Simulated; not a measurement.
Consider the redistribution: `N[BH][Al]([Cl])[Cl]` + `C[O][Al]1[CH2][O]1` → `C[O][Al]([Cl])[Cl]` + `N[BH][Al]1[CH2][O]1`.

Calculated with an electronic-structure code (gas phase, PBE0-D4/def2-TZVP geometries, no zero-point term in ΔE). CCSD(T)/CBS is the MP2 limit (def2-TZVPP, def2-QZVPP) plus CCSD(T) − MP2 in def2-TZVPP, frozen cores. Functionals use def2-TZVPP. B3LYP here is the variant with VWN-RPA as its local correlation; programs differ in this. Each species was taken in one conformer, which may not be the lowest.

```csv
level,ΔE (kcal/mol),difference from CCSD(T)/CBS
PBE-D4,-3.5,-0.8
PBE0-D4,-3.0,-0.3
B3LYP-D4,-2.7,0.0
ωB97X-V,-2.6,0.1
PBE,-3.6,-0.9
HF/def2-TZVPP,-2.2,0.5
CCSD/def2-TZVPP,-2.6,0.1
HF/def2-QZVPP,-2.3,0.4
HF/CBS(def2),-2.3,0.4
CCSD/CBS(def2),-2.4,0.3
CCSD(T)/CBS,-2.7,0
```

Largest T1 diagnostic among the species: 0.017.

CCSD(T)/CBS has its own doubt, a few kJ/mol and more with outer-core shells, so smaller differences from it don't rank the levels.

Wall times of runs on species here: PBE0-D4/def2-TZVP vibrational analysis (3 runs), 1.8 to 3.8 min each. They ran on 2 to 4 threads of Arm Neoverse V1 or Arm Neoverse V2. Shared hosts; development build.
